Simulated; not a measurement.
Question: Charge is removed step by step from the 5s down level of Ba2+, starting from [Kr] 4d10 5s(up 1, down 1) 5p6. Calculated with a radial shooting solver on a logarithmic mesh with Libxc functionals: scalar-relativistic Kohn-Sham, LDA (Slater exchange, Perdew-Wang correlation), spin-polarised, spherical densities, finite nucleus; Fermi nuclear charge, rms radius 4.8378 fm. At the starting occupation the eigenvalue is -46.222 eV. Estimate the energy to remove one whole electron from this level, the eigenvalue at the end, and how far E(n) bends from a straight line.

Answer: Delta-SCF 52.247 eV; final eigenvalue -58.386 eV; the deviation from the straight line is -1.521 eV at 0.5 electron removed, the largest on the grid computed. Slater's transition state (half an electron removed) gives 52.236 eV. Integrating minus the eigenvalue over the occupation (Janak's theorem) gives 52.259 eV. In this scalar-relativistic scheme the density is built from large components alone, so the theorem holds only approximately. The mean slope of the eigenvalue, de/dn, is 12.2 eV per electron.

Timing: 11 timed runs behind this took 0.2 to 0.29 s of wall time each (median 0.24 s), on one thread (processor not recorded).
